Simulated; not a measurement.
Reaction (formal loss of a carbene): `CB/C=C/[SiH3]` → `B/C=C/[SiH3]` + `[CH2]` (triplet)

Calculated with an electronic-structure code (gas phase, PBE0-D4/def2-TZVP geometries, no zero-point term in ΔE). CCSD(T)/CBS adds triple-zeta CCSD(T) − MP2 to the extrapolated MP2 energy (def2 sets, frozen cores). This one scheme is used for every species. Double bonds are as drawn, so ΔE can hold a change between cis and trans. Functionals use def2-TZVPP. Triplets are unrestricted, without spin–orbit coupling. Each species was taken in one conformer, which may not be the lowest.

```
          level  ΔE (kJ/mol)
            PBE        487.4
 MP2/def2-TZVPP        484.9
CCSD/def2-TZVPP        460.0
  MP2/CBS(def2)        496.9
```

(1) What does CCSD(T)/CBS give? (Best estimate.)

Largest T1 diagnostic among the species: 0.012.

Results:

(1) Computed: +483.6 kJ/mol. The listed levels differ from it by 3.8, 1.3, -23.6, 13.3 kJ/mol.

The D4 term adds +9.8 kJ/mol with B3LYP and +5.4 kJ/mol with PBE0; it sums over pairs of atoms, weighted by their polarisabilities, and B3LYP, whose exchange is more repulsive, gets the larger term. From PBE to PBE0 (25 % exact exchange), in def2-TZVPP and without D4, ΔE moves by −8.5 kJ/mol.

B3LYP here is the variant with VWN-RPA as its local correlation; programs differ in this.

CCSD(T)/CBS has its own doubt, a few kJ/mol and more with outer-core shells, so smaller differences from it don't rank the levels.

Wall times of runs on species here (3 to 14 atoms): PBE0-D4/def2-TZVPP single point (3 runs), 0.5 to 6 s each on 2 to 4 threads; PBE0-D4/def2-TZVP relaxation (3 runs), 2.4 to 59 s each on 2 to 4 threads; PBE0-D4/def2-TZVP vibrational analysis (2 runs), 1.9 s to 3.2 min each on 2 threads; CCSD(T)/def2-TZVPP single point (3 runs), 1 s to 7.1 min each on 2 to 4 threads. They ran on AMD EPYC 7R13 or Arm Neoverse V1. The hosts were shared, and the program was a development build.
